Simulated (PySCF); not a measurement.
Members of one series of related molecules.

All values: PBE0/pcSseg-1 (PySCF) at GFN2-xTB geometries, gas phase, one conformer each.

Task: Rank by the highest IAO charge on any atom, highest value first.
A. `CC(C)[P@](=N)(CO)C[SiH3]`
B. `CC(C)[P@](=S)(CO)C[SiH3]`
C. `CC(C)P(CO)C[SiH3]`
D. `CC(C)[P@@](=O)(C[SiH3])CO`

Result: D (+1.478 e), A (+1.306 e), B (+1.046 e), C (+0.611 e).

Task: Rank by the highest Hirshfeld charge on any atom, lowest value first.
A. `CC(C)[P@](=S)(CO)C[SiH3]`
B. `CC(C)[P@](=N)(CO)C[SiH3]`
C. `CC(C)P(CO)C[SiH3]`
D. `CC(C)[P@](=O)(CO)C[SiH3]`

Result: C (+0.285 e), A (+0.341 e), B (+0.394 e), D (+0.419 e).

Task: Rank by the lowest IAO charge on any atom, lowest value first.
A. `C(O)[P@](C(C)C)(=N)C[SiH3]`
B. `CC(C)P(CO)C[SiH3]`
C. `C([SiH3])[P@](=O)(C(C)C)CO`
D. `CC(C)[P@](=S)(CO)C[SiH3]`

Result: A (-1.001 e), C (-0.944 e), D (-0.769 e), B (-0.724 e).

All values together:

| SMILES | change | formula | μ (D) | HOMO (eV) | LUMO (eV) | lowest IAO charge (e) | highest IAO charge (e) | lowest Hirshfeld charge (e) | highest Hirshfeld charge (e) |
| --- | --- | --- | --- | --- | --- | --- | --- | --- | --- |
| CC(C)P(CO)C[SiH3] | parent | C5H15OPSi | 2.11 | -6.74 | 0.54 | -0.724 (C) | +0.611 (Si) | -0.205 (C) | +0.285 (Si) |
| CC(C)[P@](=S)(CO)C[SiH3] | phosphine turned into its sulfide | C5H15OPSSi | 3.83 | -6.50 | 0.37 | -0.769 (C) | +1.046 (P) | -0.312 (S) | +0.341 (P) |
| CC(C)[P@](=O)(CO)C[SiH3] | phosphine turned into its oxide | C5H15O2PSi | 3.64 | -7.36 | 0.60 | -0.944 (O) | +1.478 (P) | -0.396 (O) | +0.419 (P) |
| CC(C)[P@](=N)(CO)C[SiH3] | phosphine turned into its imine (P=NH) | C5H16NOPSi | 3.88 | -6.47 | 0.38 | -1.001 (N) | +1.306 (P) | -0.393 (N) | +0.394 (P) |

Conformers: `[CH3:1][CH:2]([CH3:3])[P:4]([CH2:5][OH:6])[CH2:7][SiH3:8]` with C1–C2–P4–C5 168°, C2–P4–C5–O6 -167°, P4–C5–O6–H -62°, C2–P4–C7–Si8 153°; `[CH3:1][CH:2]([CH3:3])[P@:4](=[S:5])([CH2:6][OH:7])[CH2:8][SiH3:9]` with C1–C2–P4–S5 56°, C2–P4–C6–O7 -177°, P4–C6–O7–H -54°, C2–P4–C8–Si9 46°; `[CH3:1][CH:2]([CH3:3])[P@:4](=[O:5])([CH2:6][OH:7])[CH2:8][SiH3:9]` with C1–C2–P4–O5 54°, C2–P4–C6–O7 172°, P4–C6–O7–H -45°, C2–P4–C8–Si9 -64°; `[CH3:1][CH:2]([CH3:3])[P@:4](=[NH:5])([CH2:6][OH:7])[CH2:8][SiH3:9]` with C1–C2–P4–N5 48°, C2–P4–C6–O7 91°, P4–C6–O7–H 32°, C2–P4–C8–Si9 52°.

Task: Give the shifts from the parent, `CC(C)P(CO)C[SiH3]`.

Result: 
```json
{"SMILES": "CC(C)[P@](=S)(CO)C[SiH3]", "change in μ (D)": "+1.72", "change in HOMO (eV)": "+0.24", "change in LUMO (eV)": "-0.17"}
{"SMILES": "CC(C)[P@](=O)(CO)C[SiH3]", "change in μ (D)": "+1.53", "change in HOMO (eV)": "-0.62", "change in LUMO (eV)": "+0.06"}
{"SMILES": "CC(C)[P@](=N)(CO)C[SiH3]", "change in μ (D)": "+1.77", "change in HOMO (eV)": "+0.27", "change in LUMO (eV)": "-0.16"}
```

Cost: 4 timed runs behind this (PBE0/pcSseg-1 NMR shielding; inputs of 23 to 25 atoms) took 50 s to 2.1 min of wall time each, on one thread of various Arm Neoverse and Intel Xeon processors (where recorded). Some hosts were shared, so the times are rough.
